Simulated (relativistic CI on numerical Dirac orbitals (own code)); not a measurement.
Computed by Dirac-Coulomb-Breit CI, KLI orbitals optimised for each configuration, model QED, unscaled Slater integrals (own radial code, finite nucleus).

The strongest absorption lines from the ground level of an ion, among the configurations computed and to levels below about 501 eV (vacuum wavelength in Å, gf): 25.005 (0.0057), 25.074 (0.25), 25.136 (9.1), 25.179 (0.023), 25.260 (0.0038), 26.355 (4.2), 26.718 (0.044), 26.865 (0.26).

Task: Which ion is it?
A. Bh XLIX
B. Es XLIII
C. Rg LV
D. Bh LI

Result: D. Bh LI has 57 electrons and the ground level 4s²4p⁶4d¹⁰4f¹¹ ⁴I°15/2; the strongest line goes to 4s²4p⁶4d⁹4f¹² ⁴H13/2. The pattern of lines fixes the number of electrons, and along that sequence the line energies rise steadily with the charge (about as its square where n changes within one kind of shell, about linearly where n is kept but much faster in heavy ions where fine structure, which grows about as Z⁴, sets the gap, and irregularly where shells cross), which fixes Z. Configurations outside the model, such as inner-shell arrays, can give stronger lines. At this charge energies of transitions that change n are usually good to better than 1 %, and those within a shell (Δn = 0) to a few per cent.

LS names give the leading component of a level, which can be under half, so a name can repeat, a term be missing and a line seem to break the LS rules.

The calculation behind this took 3.3 s on one thread (processor not recorded).
